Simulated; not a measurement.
One change: `C[O][GaH][CH3]` becomes `C[O][Ga]([CH3])[SH]`.

PBE0-D4/def2-TZVP geometries, multiplicity 1. Each molecule was computed in one conformer, which needn't be the lowest.

Scalar relativity is left out up to krypton.

| property | `C[O][GaH][CH3]` |
| --- | --- |
| LUMO energy (PBE0/def2-TZVPP) / eV | -0.76 |
| HOMO–LUMO gap (B3LYP/def2-TZVPP) / eV | 6.38 |
| HOMO–LUMO gap (ωB97M-V/def2-TZVPP) / eV | 10.92 |
| size of the dipole moment (B3LYP/def2-TZVPP) / D | 1.82 |
| size of the dipole moment (PBE/def2-TZVPP) / D | 1.73 |
| LUMO energy (B3LYP/def2-TZVPP) / eV | -1.04 |

Problem. What does the change do to each property? (Best estimate.)

Solution. The calculation gave: 
```tsv
property	`C[O][Ga]([CH3])[SH]`	shift
LUMO energy (PBE0/def2-TZVPP) / eV	-0.37	0.39
HOMO–LUMO gap (B3LYP/def2-TZVPP) / eV	6.47	0.09
HOMO–LUMO gap (ωB97M-V/def2-TZVPP) / eV	10.88	-0.04
size of the dipole moment (B3LYP/def2-TZVPP) / D	2.16	0.34
size of the dipole moment (PBE/def2-TZVPP) / D	2.08	0.35
LUMO energy (B3LYP/def2-TZVPP) / eV	-0.63	0.41
```

With PBE0 the HOMO rises by 0.29 eV and the LUMO rises by 0.39 eV, so the gap widens by about 0.10 eV. PBE moves the HOMO by 0.17 eV and ωB97M-V by 0.45 eV. The zero-point energy changes by 7.6 kJ/mol with +3 modes. Dipoles are sizes alone; their direction can turn.

B3LYP here is the variant with VWN-RPA as its local correlation; programs differ in this.

Positive LUMOs are unbound, so they and the gaps depend on the basis.

Wall-clock times of runs on species here (11 to 12 atoms): PBE0-D4/def2-TZVPP single point (2 runs), 3.2 to 18 s each on 2 to 4 threads, plus one NVIDIA H100 GPU for one of the runs; PBE0-D4/def2-TZVP vibrational analysis (2 runs), 2.4 to 3.4 min each on 2 to 4 threads, plus one NVIDIA H100 GPU for one of the runs. The processor wasn't recorded. Some GPUs were shared with other jobs. The program was a development build.
